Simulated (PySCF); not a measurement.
# AtF: from constants to spectrum

PBE0 constants of AtF, ¹Σ⁺ (singlet), closed shell (basis At cc-pVTZ-PP with ECP60, F cc-pVTZ; scalar-relativistic core potentials; PySCF 2.14; masses 209.9871 and 18.9984 u):

```
ωe              : 597.5 cm⁻¹
ωexe            : 2.47 cm⁻¹
Be              : 0.23997 cm⁻¹
αe              : 0.00135 cm⁻¹
D (centrifugal) : 1.55e-07 cm⁻¹
De to At + F    : 2.75 eV
```

Q: Give the band origin of the fundamental and the first lines of its P and R branches.

A: ν0 = ωe − 2ωexe = 592.6 cm⁻¹, B0 = 0.23929, B1 = 0.23794 cm⁻¹.

| J″ | P(J″) − ν0 | R(J″) − ν0 |
| --- | --- | --- |
| 0 |  | 0.476 |
| 1 | -0.479 | 0.949 |
| 2 | -0.960 | 1.420 |
| 3 | -1.444 | 1.887 |
| 4 | -1.931 | 2.352 |
| 5 | -2.420 | 2.815 |
| 6 | -2.912 | 3.274 |

Q: Near which J would the R branch turn back, without centrifugal distortion?

A: At J ≈ (B0 + B1)/(2(B0 − B1)) − 1 ≈ 180.

These are scalar-relativistic numbers at best; spin–orbit coupling would shift them, the dissociation energy most.
